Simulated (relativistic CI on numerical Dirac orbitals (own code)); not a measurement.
Md LXX: computed level list

Calculated at this level of theory: Dirac-Coulomb-Breit CI, separate exchange-only KLI orbitals for each configuration, model QED (radiative potential, 1s self-energy scaled to tabulated hydrogen-like ionisation energies), unscaled Slater integrals (own radial code, finite nucleus).

Configurations in the expansion (outside the closed core [Ar] 3d10): 4s2.4p2, 4s2.4p.4d, 4s.4p3, 4s2.4d2, 4p4, 4s2.4p.4f, 4s.4p2.4d, 4s2.4f2, 4s.4p2.4f, 4p2.4d2, 4s2.4d.4f, 4s.4p.4d2, 4p3.4d, 4p2.4f2, 4s.4p.4d.4f, 4p3.4f, 4s.4p.4f2, 4s2.4d.5s, 4p2.4d.4f, 4s2.4p.5s, 4s2.4f.5s, 4s2.4p.5p, 4s.4p.4d.5s, 4p3.5s, 4s2.4p.5d, 4s.4p2.5s, 4s.4p.4f.5s, 4s2.4p.5f, 4p2.4d.5s, 4s2.4p.5g, 4s.4p2.5p, 4s2.5s2, 4p2.4f.5s, 4s.4p2.5d, 4s2.4p.6s, 4s.4p2.5f. Levels of other configurations are missing.

The lowest level is 4s2.4p2 3P_0, with 68 % of that term; Hund's rules for 4s2.4p2 give 3P with J = 0, in agreement.

| No. | Configuration | Term | J | E (eV) | % | Landé g | Lifetime (s) |
| --- | --- | --- | --- | --- | --- | --- | --- |
| 1 | 4s2.4p2 | 3P | 0 | 0.00 | 68 |  |  |
| 2 | 4s2.4p2 | 3P | 1 | 516.41 | 100 | 1.490 | 1.27e-09 |
| 3 | 4s2.4p2 | 1D | 2 | 522.86 | 66 | 1.158 | 8.25e-09 |
| 4 | 4s.4p3(2P°) | 3P° | 2 | 692.25 | 48 | 1.507 | 1.36e-11 |
| 5 | 4s.4p3(2P°) | 1P° | 1 | 714.89 | 29 | 1.111 | 1.70e-13 |
| 6 | 4s2.4p.4d | 3F° | 2 | 768.32 | 75 | 0.752 | 1.81e-11 |
| 7 | 4s2.4p.4d | 3D° | 1 | 800.32 | 48 | 0.844 | 4.76e-14 |
| 8 | 4s2.4p.4d | 3P° | 2 | 886.51 | 47 | 1.282 | 6.68e-13 |
| 9 | 4s2.4p.4d | 3F° | 3 | 888.31 | 48 | 1.102 | 8.52e-13 |
| 10 | 4s.4p2(1S)<2S>.4d | 3D | 1 | 946.56 | 47 | 0.465 | 6.19e-12 |
| 11 | 4s.4p2(1S)<2S>.4d | 3D | 2 | 953.15 | 30 | 1.111 | 6.15e-12 |
| 12 | 4s2.4p2 | 3P | 2 | 1044.45 | 65 | 1.317 | 2.72e-10 |
| 13 | 4s2.4p2 | 1S | 0 | 1058.98 | 67 |  | 2.60e-10 |
| 14 | 4s.4p2(1S)<2S>.4d | 3D | 3 | 1060.54 | 37 | 1.332 | 8.30e-13 |
| 15 | 4s.4p2(3P)<4P>.4d | 3F | 2 | 1073.56 | 26 | 1.036 | 7.65e-13 |
| 16 | 4s2.4p.4f | 3G | 3 | 1154.77 | 73 | 0.814 | 1.05e-12 |
| 17 | 4s2.4p.4f | 3F | 2 | 1165.37 | 45 | 0.877 | 1.09e-12 |
| 18 | 4s2.4p.4f | 3D | 3 | 1193.06 | 53 | 1.194 | 1.56e-12 |
| 19 | 4s2.4p.4f | 3G | 4 | 1193.54 | 42 | 1.075 | 2.04e-12 |
| 20 | 4s.4p3(2D°) | 3D° | 2 | 1200.30 | 49 | 1.549 | 4.04e-13 |
| 21 | 4s.4p3(2D°) | 3D° | 3 | 1215.20 | 98 | 1.318 | 4.92e-13 |
| 22 | 4s.4p3(2P°) | 3P° | 0 | 1223.67 | 95 |  | 2.26e-13 |
| 23 | 4s.4p3(2P°) | 3P° | 1 | 1237.21 | 41 | 1.301 | 1.35e-13 |
| 24 | 4s.4p3(2D°) | 1D° | 2 | 1238.52 | 70 | 1.084 | 9.58e-14 |
| 25 | 4s.4p3(4S°) | 3S° | 1 | 1241.53 | 35 | 1.332 | 7.17e-14 |
| 26 | 4s2.4p.4d | 3D° | 2 | 1311.70 | 48 | 1.049 | 5.34e-14 |
| 27 | 4s2.4p.4d | 3F° | 3 | 1313.41 | 49 | 1.072 | 8.20e-14 |
| 28 | 4s2.4p.4d | 3P° | 0 | 1314.53 | 94 |  | 6.71e-14 |
| 29 | 4s2.4p.4d | 3P° | 1 | 1314.70 | 53 | 1.090 | 6.31e-14 |
| 30 | 4s.4p2(1S)<2S>.4f | 3F° | 2 | 1334.52 | 45 | 0.645 | 7.29e-13 |

Energies count from the lowest computed level; ° marks odd parity; lifetimes are radiative, by E1, M1, E2, M2 decay to levels of this space only. Percentages are summed over parent terms; the parents shown are those of the largest component, closed shells are left out there, and <> holds an intermediate term.

The mean weight of the leading LS term, summed over parents, in these 30 levels is 56 %, and that of the leading jj configuration (from the same eigenvectors) 97 %, so jj coupling describes them better and the LS labels are nominal.

At this charge energies of transitions that change n are usually good to better than 1 %, and those within a shell (Δn = 0) to a few per cent.

LS names give the leading component of a level, which can be under half, so a name can repeat, a term be missing and a line seem to break the LS rules.

Time and hardware: the run behind this needed 3.2 s on one thread (processor not recorded).
